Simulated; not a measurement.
Values are calculated unless marked as measured or tabulated.
Species: Po+. Configuration: [Hg] 6p3. Level of theory: scalar-relativistic Kohn-Sham, r2SCAN, spin-polarised, spherical densities, finite nucleus; open shells are filled with parallel spins first (spin-orbit coupling, left out, can overturn this in heavy ions); meta-GGA in the generalised Kohn-Sham scheme; Fermi nuclear charge, rms radius 5.5628 fm (a radial shooting solver on a logarithmic mesh with Libxc functionals).

Normalised radial functions P(r) = r R(r), r in bohr:

| r | 5d down | 6p up |
|---|---|---|
| 0.002004 | 0.0001 | 0.0033 |
| 0.003162 | 0.0003 | 0.0069 |
| 0.004989 | 0.0010 | 0.0141 |
| 0.007871 | 0.0032 | 0.0279 |
| 0.01242 | 0.0104 | 0.0515 |
| 0.01959 | 0.0317 | 0.0841 |
| 0.03067 | 0.0854 | 0.1082 |
| 0.04838 | 0.1976 | 0.0793 |
| 0.07634 | 0.3418 | -0.0421 |
| 0.1204 | 0.3284 | -0.1512 |
| 0.19 | -0.0882 | -0.0065 |
| 0.2974 | -0.5379 | 0.2163 |
| 0.4693 | -0.1318 | -0.0344 |
| 0.7404 | 0.8177 | -0.3417 |
| 1.168 | 0.9945 | 0.0786 |
| 1.843 | 0.4657 | 0.6492 |
| 2.885 | 0.0941 | 0.6175 |
| 4.551 | 0.0062 | 0.2217 |
| 7.181 | 0.0001 | 0.0244 |

5d down: eigenvalue -42.293 eV, 2 radial nodes at r = 0.177, 0.500 bohr, <r> = 1.16 bohr, 90 % of the charge inside 1.74 bohr. 6p up: eigenvalue -14.224 eV, 4 radial nodes at r = 0.0671, 0.192, 0.453, 1.11 bohr, <r> = 2.59 bohr, 90 % of the charge inside 3.78 bohr.

Cost: the calculation behind this took 0.27 s of wall time on one thread (processor not recorded).
